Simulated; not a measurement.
Reaction (formal exchange of groups at the Se–Si bond): `N=C(O)[SiH2][SeH]` + `C1=NCC1` → `[SeH]C1CC=N1` + `N=C(O)[SiH3]`

Calculated with an electronic-structure code (gas phase, PBE0-D4/def2-TZVP geometries, no zero-point term in ΔE). CCSD(T)/CBS is the MP2 limit (def2-TZVPP, def2-QZVPP) plus CCSD(T) − MP2 in def2-TZVPP, frozen cores. DFT in def2-TZVPP. B3LYP here is the variant with VWN-RPA as its local correlation; programs differ in this. For Se outer-core shells are correlated without core-valence functions, which leaves a few kJ/mol of doubt a bond. Scalar relativity is left out up to krypton. Each species was taken in one conformer, which may not be the lowest.

`N=C(O)[SiH2][SeH]`:

```xyz
10

N    -1.237   -0.477    1.102
C    -0.549    0.364    0.456
O    -0.228    1.625    0.824
Si    0.195   -0.172   -1.205
Se    2.369   -0.777   -0.927
H    -1.569   -0.127    2.005
H    -0.587    1.811    1.703
H    -0.627   -1.288   -1.720
H     0.232    0.971   -2.147
H     2.001   -1.930   -0.092
```

`C1=NCC1`:

Z-matrix (Å, degrees):
```
C
N 1 1.485
C 1 1.968 2 40.6
C 1 1.547 2 89.1 3 0.0
H 1 1.092 2 112.6 3 -118.0
H 1 1.092 2 112.6 3 118.0
H 3 1.090 2 126.2 1 180.0
H 4 1.092 1 116.3 2 114.7
H 4 1.092 1 116.3 2 -114.7
```

`[SeH]C1CC=N1`:

Z-matrix (Å, degrees):
```
C
C 1 1.546
C 1 1.962 2 48.7
Se 1 1.946 2 113.6 3 -119.4
N 1 1.480 2 89.4 3 -1.3
H 1 1.089 2 115.9 3 113.1
H 2 1.093 1 115.6 3 113.7
H 2 1.092 1 116.4 3 -115.9
H 3 1.089 2 133.8 1 -178.7
H 4 1.468 1 94.5 2 171.5
```

`N=C(O)[SiH3]`:

Z-matrix (Å, degrees):
```
Si
C 1 1.901
H 1 1.483 2 109.8
H 1 1.483 2 109.9 3 120.8
H 1 1.484 2 106.7 3 -119.5
O 2 1.347 1 112.8 3 -61.0
N 2 1.265 1 127.8 3 118.9
H 6 0.970 2 106.7 1 179.9
H 7 1.015 2 111.9 1 0.1
```

```csv
level,ΔE (kJ/mol)
r2SCAN-D4,88.1
B3LYP,86.0
SCS-MP2/def2-QZVPP,81.8
HF/CBS(def2),91.0
```

Question: What does CCSD(T)/CBS give? (An estimate is asked.)

Answer: the program gave: +85.1 kJ/mol. The listed levels differ from it by 3.0, 0.9, -3.3, 5.9 kJ/mol.

Largest T1 diagnostic among the species: 0.014.

From PBE to PBE0 (25 % exact exchange), in def2-TZVPP and without D4, ΔE moves by +3.7 kJ/mol. In def2-TZVPP, CCSD(T) changes the Hartree–Fock value by −10.1 kJ/mol (the triples alone add −2.2 kJ/mol) and MP2 changes it by −10.5 kJ/mol.

CCSD(T)/CBS has its own doubt, a few kJ/mol and more with outer-core shells, so smaller differences from it don't rank the levels.

Wall-clock times of runs on species here (9 to 10 atoms): PBE0-D4/def2-TZVPP single point (4 runs), 2 to 4.3 s each; r2SCAN-D4/def2-TZVPP single point (4 runs), 2.5 to 6.5 s each; PBE0-D4/def2-TZVP relaxation (4 runs), 13 to 83 s each; MP2/def2-QZVPP single point (4 runs), 14 to 37 s each; PBE0-D4/def2-TZVP vibrational analysis (3 runs), 68 s to 2.7 min each; CCSD(T)/def2-TZVPP single point (4 runs), 27 s to 4.8 min each. They ran on 2 to 4 threads of various Arm Neoverse and Intel Xeon processors (where recorded). Some hosts were shared with other jobs. The program was a development build.
